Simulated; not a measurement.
Reactions of FH5O4Si2, SMILES `O[Si](O)(O)O[SiH2]F`.

Gas-phase electronic energies from the program, PBE0-D4/def2-TZVP geometries. CCSD(T)/CBS adds triple-zeta CCSD(T) − MP2 to the extrapolated MP2 energy (def2 sets, frozen cores). This one scheme is used for every species. Functionals use def2-TZVPP. Each species was taken in one conformer, which may not be the lowest.

| reaction | HF/CBS(def2) (kcal/mol) | ωB97M-V (kcal/mol) | CCSD(T)/CBS(def2) (kcal/mol) |
| --- | --- | --- | --- |
| `O[Si](O)(O)O[SiH2]F` + `OCS[SiH3]` → `O[SiH2]O[Si](O)(O)O` + `FCS[SiH3]` | 10.1 | 7.9 | 9.4 |
| `O[Si](O)(O)O[SiH2]F` + `C[O][Al]([F])[Cl]` → `O[Si](O)(O)[O][Al]([F])[Cl]` + `CO[SiH2]F` | -2.1 | -2.4 | -2.5 |
| `O[Si](O)(O)O[SiH2]F` + fluoromethane → `FC[SiH2]F` + orthosilicic acid | 40.9 | 34.4 | 35.7 |
| `O[Si](O)(O)O[SiH2]F` + `C=C[O][AlH2]` → `O[Si](O)(O)[O][AlH2]` + `C=CO[SiH2]F` | 0.4 | 0.0 | -0.2 |
| `O[Si](O)(O)O[SiH2]F` + `BS[SiH3]` → `F[SiH2]S[SiH3]` + `BO[Si](O)(O)O` | 6.6 | 4.0 | 5.2 |
| `O[Si](O)(O)O[SiH2]F` + `CO[SiH2]N` → `CO[SiH2]N[SiH2]F` + orthosilicic acid | 15.4 | 12.0 | 12.1 |
| `O[Si](O)(O)O[SiH2]F` + `BN` → `BN[SiH2]F` + orthosilicic acid | 19.3 | 16.6 | 16.5 |
| `O[Si](O)(O)O[SiH2]F` + `BN(B)C` → `BN(C)[SiH2]F` + `BO[Si](O)(O)O` | 13.0 | 9.5 | 10.1 |
| `O[Si](O)(O)O[SiH2]F` + `O[SiH2]S` → `O[SiH2]S[Si](O)(O)O` + `O[SiH2]F` | 24.1 | 13.3 | 14.4 |
| `O[Si](O)(O)O[SiH2]F` + `B[SiH2]N` → `B[SiH2]N[SiH2]F` + orthosilicic acid | 20.9 | 11.0 | 12.3 |

Largest T1 diagnostic: 0.014, for `BS[SiH3]`.

Wall times of runs on species here (5 to 14 atoms): PBE0-D4/def2-TZVPP single point (27 runs), 0.55 to 20 s each on 2 to 4 threads, plus one NVIDIA H100 GPU for 4 of the runs; PBE0-D4/def2-TZVP vibrational analysis (20 runs), 7.5 s to 8.5 min each on 2 to 4 threads, plus one NVIDIA H100 GPU for one of the runs. They ran on various AMD EPYC and Arm Neoverse processors (where recorded). Some hosts and some GPUs were shared with other jobs. The program was a development build.
